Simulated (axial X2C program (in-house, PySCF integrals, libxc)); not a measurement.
## Photoelectron levels of MtO⁻ by EOM-IP-CCSD

Calculated with an in-house all-electron X2C program for linear molecules (integrals from PySCF): two-component X2C with atomic mean-field Coulomb and Gaunt terms, Gaussian nuclei, basis Mt dyall-acv3z, O dyall-av3z with contracted cores.

R = 1.678 Å (0.960 times 1.748 Å, the PBE0 minimum at charge -1 for the lowest determinant).

Vertical detachment energies of MtO⁻ to the states of MtO:

```
Ω of MtO  vertical detachment energy (eV)  above lowest (cm⁻¹)                  ionised spinor  one-hole weight
     5/2                            2.215                    0                       98% Mt dδ             0.92
     1/2                            2.282                  547  32% Mt dπ, 22% Mt pπ, 14% O pπ             0.94
```

This point took 38 s on 1 thread of Intel(R) Xeon(R) Platinum 8375C CPU @ 2.90GHz (Ice Lake), on a shared host.

Reference electrons by ω block (each with its −ω partner): 1/2: 32, 3/2: 17, 5/2: 8, 7/2: 2. 16 electrons of MtO⁻ correlated (inner shells frozen), 88 natural virtual spinors (a truncated set); levels can be off by some tenths of an eV. Roots sought by Ω: (1/2: 4, 3/2: 3, 5/2: 1); rows need 60 % one-particle weight and stop where some Ω has no more roots. Missing are any skipped roots, higher Ω and states of a further excitation; these come out far too high here and may in truth be low or lowest. T1 of the reference 0.034 (Lee–Taylor). Number of frozen shells: Mt 6 s, 5 p, 3 d, 2 f; O 1 s. Large amplitudes in the reference (orbital relaxation or multireference character) lower the reliability.
